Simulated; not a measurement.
Reactions of CH$_{3}$BN$_{2}$O (`N#CB(N)O`).

Computed with an electronic-structure code on PBE0-D4/def2-TZVP structures; ΔE is electronic, products minus reactants. CCSD(T)/CBS adds triple-zeta CCSD(T) − MP2 to the extrapolated MP2 energy (def2 sets, frozen cores). This one scheme is used for every species, atoms too. Open shells (•) are unrestricted, without spin–orbit coupling. Spin–orbit coupling would lower the free atoms: a little for B, C, O. For Br, Ge, Se outer-core shells are correlated without core-valence functions, so the limit isn't a true one: a few kJ/mol of doubt a bond, and 10 to 20 or more in all where bonds break to atoms. Scalar relativity is left out up to krypton. Each species was taken in one conformer, which may not be the lowest.

| reaction | CCSD(T)/CBS(def2) (eV) |
| --- | --- |
| `N#CB(N)O` + H₂O → `NB(O)O` + `C#N` | -0.53 |
| `N#CB(N)O` + `CBr` → `N#CCBr` + `NBO` | 0.88 |
| `N#CB(N)O` + HCl → `NB(O)Cl` + `C#N` | ? |
| `N#CB(N)O` + NH₃ → `NB(N)O` + `C#N` | -0.17 |
| `N#CB(N)O` → B• + C• + 3 H• + 2 N• + O• | 37.14 |
| `N#CB(N)O` + `NCF` → `NB(O)NCF` + `C#N` | -0.19 |
| `N#CB(N)O` + `[SH][GeH3]` → `N#C[S][GeH3]` + `NBO` | ? |
| `N#CB(N)O` + H₂Se → `NB(O)[SeH]` + `C#N` | ? |
| `N#CB(N)O` + CH₃NH₂ → `CNB(N)O` + `C#N` | -0.24 |

Q: Fill in the missing values. (Estimate.)

A: the program gave: `N#CB(N)O` + HCl → `NB(O)Cl` + `C#N`: -0.34 eV; `N#CB(N)O` + `[SH][GeH3]` → `N#C[S][GeH3]` + `NBO`: +0.88 eV; `N#CB(N)O` + H₂Se → `NB(O)[SeH]` + `C#N`: +0.12 eV.

Largest T1 diagnostic: 0.014, for `C#N`.

Wall times of runs on species here (2 to 12 atoms): PBE0-D4/def2-TZVP relaxation (19 runs), 0.65 to 42 s each; PBE0-D4/def2-TZVP vibrational analysis (18 runs), 0.8 s to 2.7 min each. They ran on 2 to 4 threads of various AMD EPYC, Arm Neoverse and Intel Xeon processors (where recorded). Some hosts were shared with other jobs. The program was a development build.
